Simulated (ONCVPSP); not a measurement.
**Varying the ONCV potential for Np**

Base potential:

```json
{
  "Element": "Np",
  "Generator": "ONCVPSP 4.0.1",
  "Type": "optimised norm-conserving Vanderbilt (ONCV)",
  "Functional": "PBEsol",
  "Relativity": "scalar-relativistic",
  "Frozen core": "[Xe] 4f14 5d10",
  "Valence charge": "15",
  "Reference configuration": "5f4 6s2 6p6 6d1 7s1.5 7p0.5",
  "Partial waves": "6s+7s: rc 2.70 bohr, ncon 3, nbas 7, qcut 3.7 1/bohr, 2 projectors; 6p+7p: rc 2.75 bohr, ncon 4, nbas 8, qcut 6.3 1/bohr, 2 projectors; 6d: rc 2.50 bohr, ncon 4, nbas 7, qcut 4.4 1/bohr, 2 projectors, debl 3.6 Ha; 5f: rc 1.70 bohr, ncon 4, nbas 9, qcut 11.2 1/bohr, local",
  "Local potential": "the f channel",
  "Core correction": "Teter function fitted to the true core (icmod 2), fcfact 0.65"
}
```

All-electron outer shells of the reference configuration (PBEsol, scalar-relativistic, ld1.x):

```csv
shell,level (eV),outermost node (bohr),outermost maximum (bohr)
5p,-218.01,0.40,0.69
5d,-105.35,0.42,0.78
6s,-50.77,0.76,1.32
6p,-24.76,0.87,1.58
5f,-5.03,0.43,1.02
7s,-4.80,1.71,3.38
6d,-2.86,1.05,2.35
7p,-1.48,2.17,4.85
```

Cutoffs, loose and tight: the cutoffs (Ha) at which the residual kinetic energy of the hardest occupied pseudo-wave falls to 1 and 0.1 mHa per electron. They do not see the model core or the augmentation charge, which bear on the density cutoff. Test errors are all-electron minus pseudo excitation energies from the reference, over the configurations 5f4 6s2 6p6 6d1 7s2 7p0; 5f4 6s2 6p6 6d1 7s1 7p0; 5f4 6s2 6p6 6d1 7s0 7p0; 5f3 6s2 6p6 6d1 7s2 7p0. A dash means not determined; rows that change the core or the reference have their own tests.

A true bound ghost makes a file unfit for plane-wave use even where its test errors are small: the radial tests pick states by their node count and pass the ghost by.

```tsv
change	outcome	cutoff, loose	cutoff, tight	bound ghosts	GHOST(+) flags above zero	largest test error (meV)
base	generated	44 Ha	50 Ha	s, p	d	+47
d: rc 1.8	generated	44 Ha	50 Ha	s, p	d	+47
d: rc 1.92	generated	44 Ha	50 Ha	s, p	d	+46
d: rc 2.2	generated	44 Ha	50 Ha	s, p	d	+45
d: rc 2.42	generated	44 Ha	50 Ha	s, p	d	+46
d: rc 2.62	generated	44 Ha	50 Ha	s, p	d	+48
d: rc 2.96	generated	44 Ha	50 Ha	s, p	d	+50
d: rc 3.18	generated	44 Ha	50 Ha	s, p	d	+51
d: rc 3.34	generated	44 Ha	50 Ha	s, p	d	+51
d: rc 3.6	generated	44 Ha	50 Ha	s, p	d	+51
```

Reading the sweep of the d radius (base included, trends over the rows without a ghost): Bound ghosts are found at 1.8, 1.92, 2.2, 2.42, 2.5, 2.62, 2.96, 3.18, 3.34, 3.6 bohr. Every judged row has one, so this setting neither creates nor removes them.

Timing: 10 timed runs behind this needed 6.8 to 7.7 s of wall time each (median 7.2 s), on one thread (processor not recorded).
